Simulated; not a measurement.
The same hydrogenolysis along the group B, Ga, In.

Program: an electronic-structure code. Geometries: PBE0-D4/def2-TZVP. ΔE: electronic, gas phase. CCSD(T)/CBS is the MP2 limit (def2-TZVPP, def2-QZVPP) plus CCSD(T) − MP2 in def2-TZVPP, frozen cores. This one scheme is used for every species. DFT in def2-TZVPP. def2 core potentials past Kr. For Ga, In outer-core shells are correlated without core-valence functions, which leaves a few kJ/mol of doubt a bond. Scalar relativity is left out up to krypton. Each species was taken in one conformer, which may not be the lowest.

```json
{"reaction": "`CN(C)B(F)S` + H₂ → `FBS` + `CNC`", "CCSD(T)/CBS(def2) (kcal/mol)": "24.6"}
{"reaction": "`C[N](C)[Ga]([F])[SH]` + H₂ → `[F][GaH][SH]` + `CNC`", "CCSD(T)/CBS(def2) (kcal/mol)": "?"}
{"reaction": "`C[N](C)[In]([F])[SH]` + H₂ → `[F][InH][SH]` + `CNC`", "CCSD(T)/CBS(def2) (kcal/mol)": "-2.8"}
```

(1) Fill in the missing values. (An estimate is asked.)

Largest T1 diagnostic: 0.016, for `[F][InH][SH]`.

## Answers

(1) The program gave: `C[N](C)[Ga]([F])[SH]` + H₂ → `[F][GaH][SH]` + `CNC`: +5.7 kcal/mol.

Wall-clock times of runs on species here: PBE0-D4/def2-TZVP vibrational analysis (5 runs), 0.15 to 77 s each. They ran on 2 threads of AMD EPYC 7R13 (where recorded). Some shared hosts; development build.
